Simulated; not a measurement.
The first iterations of a band of CH6GaNSSi (11 atoms, charge 0, multiplicity 1).

Computed with RKS LDA/def2-SVP.

```
movable images  : 4
climbing image  : no
spring          : 5.0 eV/Å²
optimiser       : quadratic models (default)
start path      : through a guess of the saddle point
force threshold : 0.03 eV/Å
iteration limit : 60
end points      : relaxed
```

Image 0:

```xyz
11
Properties=species:S:1:pos:R:3
Ga -0.511 0.293 1.901
N -0.046 -0.020 0.170
C 0.040 -1.301 -0.508
S 0.551 -0.826 -2.233
Si 0.408 1.028 -1.160
H -0.502 1.804 2.293
H -0.861 -0.952 2.775
H -0.929 -1.850 -0.554
H 0.808 -1.985 -0.078
H 1.689 1.807 -0.980
H -0.648 2.003 -1.624
```

Image 5:

```xyz
11
Properties=species:S:1:pos:R:3
Ga -0.427 0.361 2.019
N -0.325 0.286 0.206
C 0.028 -0.847 -0.549
S 1.225 -0.224 -1.852
Si -0.285 1.659 -0.997
H -0.759 1.760 2.616
H -0.183 -1.005 2.743
H -0.799 -1.236 -1.199
H 0.484 -1.696 0.014
H 2.254 0.016 -0.974
H -1.212 0.926 -2.026
```

| iteration | highest image above the first end (eV) | largest band force component (eV/Å) |
| --- | --- | --- |
| 1 | 3.529 | 4.816 |
| 2 | 2.552 | 2.047 |
| 3 | 2.169 | 0.747 |

Does the band converge within its limit, and where does its top end?

The run converged. It ended after 11 iterations with the highest image 2.022 eV above the first end. Neighbouring images differ by up to 1.6 eV, so the band resolves the path poorly. No image climbed, so the highest image needn't sit at the top of the path. The orbitals stay closed-shell, which can raise the energy where a bond breaks towards radicals; this wasn't checked here.

Run time: 77 s on 2 threads of Arm Neoverse V2 (shared host), peak memory 0.18 GiB.
